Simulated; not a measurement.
Molecule: NH4, charge 0, multiplicity 2. 
Structure (B3LYP-D3(BJ)/def2-TZVP minimum search):
```
N
H 1 1.0127
H 1 1.0127 2 108.29
H 1 1.0127 2 108.29 3 -117.21
H 3 2.3974 1 87.35 2 -58.60
```
Charge 0, spin multiplicity 2.

Basis-set convergence of Hartree-Fock and CCSD(T) correlation energies (hartree) with the program. Cores are frozen in the correlated levels unless marked. UHF or UKS for open shells. Spin-orbit coupling is left out. Non-relativistic.

```json
[
 {"basis": "aug-cc-pVDZ", "functions": "59", "E(HF)": "-56.70047", "E(corr, CCSD(T))": "-0.22239"},
 {"basis": "aug-cc-pVTZ", "functions": "138", "E(HF)": "…", "E(corr, CCSD(T))": "…"}
]
```

Question: What belongs in the gaps?

Answer: 
- aug-cc-pVTZ, E(HF): -56.71591
- aug-cc-pVTZ, E(corr, CCSD(T)): -0.26319
